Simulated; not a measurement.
`CC(C)[O][Ti]([OH])([OH])[O]C(C)C` + `[NH2][Hf]([Cl])([Cl])[Cl]` → `CC(C)[NH][Hf]([Cl])([Cl])[Cl]` + `CC(C)[O][Ti]([OH])([OH])[OH]`  (substitution at a C–O bond)

Calculated with an electronic-structure code (gas phase, PBE0-D4/def2-TZVP geometries, no zero-point term in ΔE). CBS: MP2 limit from def2 TZ/QZ plus the TZ coupled-cluster correction, frozen cores. Functionals use def2-TZVPP. HSE06 is defined as in plane-wave codes. def2 core potentials past Kr. For Hf, Ti outer-core shells are correlated without core-valence functions, which leaves a few kJ/mol of doubt a bond. Scalar relativity is left out up to krypton. Each species was taken in one conformer, which may not be the lowest.

`CC(C)[O][Ti]([OH])([OH])[O]C(C)C`:

```xyz
27

C    -1.686   -1.650   -1.199
C    -0.320   -1.910   -1.805
C     0.304   -3.195   -1.296
O     0.536   -0.829   -1.544
Ti    1.412    0.206   -0.392
O     2.934   -0.625    0.147
O     1.799    1.787   -1.193
O     0.399    0.509    1.039
C    -0.344    1.453    1.772
C    -1.502    1.959    0.933
C     0.563    2.575    2.236
H    -2.374   -2.464   -1.436
H    -1.605   -1.568   -0.112
H    -2.105   -0.718   -1.585
H    -0.422   -1.975   -2.897
H     0.396   -3.165   -0.207
H    -0.313   -4.056   -1.566
H     1.299   -3.331   -1.721
H     3.201   -0.838    1.042
H     1.566    2.070   -2.078
H    -0.744    0.927    2.649
H    -2.125    1.128    0.596
H    -1.123    2.489    0.055
H    -2.124    2.647    1.510
H     0.985    3.097    1.373
H     0.008    3.295    2.843
H     1.385    2.180    2.837
```

`[NH2][Hf]([Cl])([Cl])[Cl]`:

Z-matrix (Å, degrees):
```
Hf
Cl 1 2.336
Cl 1 2.338 2 114.1
N 1 1.995 2 106.7 3 118.5
Cl 1 2.343 2 110.4 3 -123.2
H 4 1.011 1 125.6 2 -160.4
H 4 1.011 1 125.1 2 20.8
```

`CC(C)[NH][Hf]([Cl])([Cl])[Cl]`:

Cartesian coordinates in Å:
```
C -0.575 -1.266 -0.573
C 0.403 -0.708 0.445
C -0.174 -0.752 1.851
N 0.776 0.654 0.079
Hf 0.213 1.881 -1.386
Cl 0.776 0.936 -3.460
Cl -2.108 2.221 -1.273
Cl 1.395 3.857 -0.985
H -0.149 -1.264 -1.580
H -1.503 -0.685 -0.579
H -0.836 -2.297 -0.330
H 1.308 -1.331 0.421
H -0.411 -1.778 2.140
H 0.535 -0.353 2.581
H -1.089 -0.155 1.903
H 1.438 1.040 0.747
```

`CC(C)[O][Ti]([OH])([OH])[OH]`:

Cartesian coordinates in Å:
```
C -1.051 -1.470 -0.957
C -1.172 -0.644 0.309
C -0.560 -1.337 1.510
O -0.565 0.614 0.125
Ti 0.929 1.466 -0.320
O 2.273 0.271 -0.511
O 0.713 2.342 -1.884
O 1.340 2.628 1.003
H 0.001 -1.666 -1.180
H -1.493 -0.942 -1.805
H -1.565 -2.427 -0.843
H -2.233 -0.450 0.511
H 0.497 -1.547 1.323
H -1.069 -2.282 1.710
H -0.638 -0.705 2.397
H 3.010 0.103 0.077
H -0.084 2.522 -2.384
H 1.666 3.525 0.918
```

Question: Is it downhill or uphill in electronic energy at CCSD(T)/CBS, and by how much? (Estimate.)

Answer: The calculation gave: Nearly level: ΔE = -0.03 eV.

Question: What do these levels give: r2SCAN-D4, B97M-V, PBE0-D4, BHLYP-D4, ωB97M-V, revPBE, r2SCAN, HSE06, CCSD(T)/def2-SVP, CCSD/def2-TZVPP, CCSD(T)/def2-TZVPP, MP2/def2-QZVPP? (Estimate.)

Answer: the program gave: r2SCAN-D4 0.01, B97M-V 0.02, PBE0-D4 -0.02, BHLYP-D4 0.03, ωB97M-V -0.03, revPBE 0.02, r2SCAN 0.00, HSE06 -0.02, CCSD(T)/def2-SVP 0.02, CCSD/def2-TZVPP -0.04, CCSD(T)/def2-TZVPP -0.04, MP2/def2-QZVPP -0.10 eV.

Largest T1 diagnostic among the species: 0.021, so the coupled-cluster value is less sure than usual.

In def2-TZVPP, CCSD(T) changes the Hartree–Fock value by −0.15 eV (the triples alone add −0.00 eV) and MP2 changes it by −0.22 eV. Leaving LDA and LC-ωPBE aside and taking each functional with its dispersion term where it has one, the values, not all of them listed here, spread over 0.10 eV, from PBE-QIDH to CAM-B3LYP-D4. LDA lies −0.05 eV from PBE without D4.

Wall times of runs on species here (7 to 27 atoms): LC-wPBE/def2-TZVPP single point (4 runs), 2.8 to 15 s each on 4 to 10 threads, plus one NVIDIA H100 GPU for 3 of the runs; BHLYP-D4/def2-TZVPP single point (4 runs), 2.6 to 13 s each on 4 to 10 threads, plus one NVIDIA H100 GPU for 3 of the runs; CAM-B3LYP-D4/def2-TZVPP single point (4 runs), 2.9 to 14 s each on 4 to 10 threads, plus one NVIDIA H100 GPU for 3 of the runs; B97M-V/def2-TZVPP single point (4 runs), 3.4 to 14 s each on 4 to 10 threads, plus one NVIDIA H100 GPU for 3 of the runs; CCSD(T)/def2-TZVPP single point (4 runs), 28 s to 3.5 min each on 4 to 10 threads, plus one NVIDIA H100 GPU for 3 of the runs; PBE0-D4/def2-TZVP vibrational analysis (2 runs), 2.1 to 3.8 min each on 4 to 5 threads, plus one NVIDIA H100 GPU for one of the runs. They ran on AMD EPYC 7R13 or Arm Neoverse V1. The hosts and some GPUs were shared, so the times are rough. The program was a development build.
